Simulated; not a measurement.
Task: Numerical settings for neutral mendelevium, [Rn] 5f13 7s2. All-electron calculation, scalar-relativistic Kohn-Sham, PBEsol, spin-polarised, spherical densities, point nucleus; open shells are filled with parallel spins first (spin-orbit coupling, left out, can overturn this in heavy ions). Program: a radial shooting solver on a logarithmic mesh with Libxc functionals. The defaults (mesh step 0.008 in ln r, mesh end at 40 bohr or more with all orbitals vanishing there, Anderson mixing 0.5 over 9 steps, residual threshold near 1e-9 with the energy settled to 1e-9 hartree or 1e-11 of itself, here a cap of 73 iterations) give E = -35645.766 hartree and 7s at -4.097 eV in 16 iterations. Run on one thread of a shared host, so times are rough (Arm Neoverse V2): 0.41 s of CPU time, 0.41 s wall, 16 iterations on 2728 mesh points. One setting is changed at a time: mesh step in ln r 0.03; mesh step in ln r 0.05; mesh step in ln r 0.08; mesh end (bohr) 8; mesh end (bohr) 3; residual threshold 0.001; residual threshold 0.1; mixing 1; linear mixing, mixing 0.05; linear mixing, mixing 0.5; mixing history 2; iteration cap 5. Which runs fail to converge, and which converge to a wrong energy?

Result: Not converged within the cap: mesh step in ln r 0.08; linear mixing, mixing 0.05; iteration cap 5. Settled on a wrong energy, with an occupied level pushed above zero by the early mesh end: mesh end (bohr) 3 (+3.14 hartree). Apart from these: settings that end as converged yet miss the energy by more than 1 mhartree: mesh end (bohr) 8 (+0.0107 hartree).
